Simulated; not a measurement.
Program: an electronic-structure code. Geometries: PBE0-D4/def2-TZVP. ΔE: electronic, gas phase. CCSD(T)/CBS adds triple-zeta CCSD(T) − MP2 to the extrapolated MP2 energy (def2 sets, frozen cores). This one scheme is used for every species. DFT in def2-TZVPP. B3LYP here is the variant with VWN-RPA as its local correlation; programs differ in this. HSE06 is defined as in plane-wave codes. For Ga outer-core shells are correlated without core-valence functions, which leaves a few kJ/mol of doubt a bond. Scalar relativity is left out up to krypton. One conformer a species, not always the lowest.

Reaction (ligand exchange at a Ga–C bond): `C[O][Ga]([CH3])[SH]` + H–F → `C[O][Ga]([F])[SH]` + CH₄

`C[O][Ga]([CH3])[SH]`:

```xyz
12

C     0.282   -1.361    1.410
O     1.075   -0.694    0.466
Ga    0.427    0.515   -0.679
C    -1.460    1.021   -0.717
S     2.012    1.307   -1.976
H     0.324   -2.443    1.240
H     0.655   -1.165    2.421
H    -0.775   -1.063    1.383
H    -1.758    1.438    0.247
H    -1.644    1.763   -1.493
H    -2.082    0.145   -0.913
H     2.943    0.537   -1.388
```

H–F:

```xyz
2

F     0.331   -0.133   -0.291
H    -0.331    0.133    0.291
```

`C[O][Ga]([F])[SH]`:

Cartesian coordinates in Å:
```
C 0.836 0.146 1.378
O 0.377 0.555 0.106
Ga -0.720 -0.421 -0.872
F -1.236 -1.948 -0.191
S -1.431 0.186 -2.830
H 0.424 -0.818 1.694
H 1.927 0.065 1.363
H 0.557 0.899 2.122
H -0.733 1.334 -2.770
```

CH₄:

```xyz
5

C     0.000    0.000    0.000
H    -0.944   -0.258    0.478
H    -0.115   -0.051   -1.082
H     0.771   -0.701    0.317
H     0.288    1.011    0.287
```

```
   level  ΔE (kJ/mol)
HSE06-D4        -85.7
   B3LYP       -103.0
```

(1) What does CCSD(T)/CBS give? (Estimate.)

Largest T1 diagnostic among the species: 0.014.

Results:

(1) The calculation gave: -83.1 kJ/mol. The listed levels differ from it by -2.6, -19.9 kJ/mol.

Leaving LDA and LC-ωPBE aside and taking each functional with its dispersion term where it has one, the values, not all of them listed here, spread over 19.0 kJ/mol, from B97M-V to HSE06-D4. LDA lies +11.9 kJ/mol from PBE without D4. In def2-TZVPP, CCSD(T) changes the Hartree–Fock value by +26.1 kJ/mol (the triples alone add +2.3 kJ/mol) and MP2 changes it by +28.1 kJ/mol. At CCSD(T), def2-SVP lies −31.8 kJ/mol from the extrapolated value and def2-TZVPP −7.1 kJ/mol.

CCSD(T)/CBS has its own doubt, a few kJ/mol and more with outer-core shells, so smaller differences from it don't rank the levels.

Wall-clock times of runs on species here (2 to 12 atoms): CCSD(T)/def2-TZVPP single point (4 runs), 0.25 to 19 s each on 2 threads, plus one NVIDIA H100 GPU for 2 of the runs; CCSD(T)/def2-SVP single point (4 runs), 0.15 to 15 s each on 2 threads, plus one NVIDIA H100 GPU for one of the runs; PBE0-D4/def2-TZVP relaxation (4 runs), 0.76 to 37 s each on 2 threads, plus one NVIDIA H100 GPU for 2 of the runs; PBE0-D4/def2-TZVP vibrational analysis (4 runs), 1.2 s to 3.4 min each on 2 threads, plus one NVIDIA H100 GPU for 2 of the runs. The processor was AMD EPYC 7R13 (where recorded). Some hosts and some GPUs were shared with other jobs. The program was a development build.
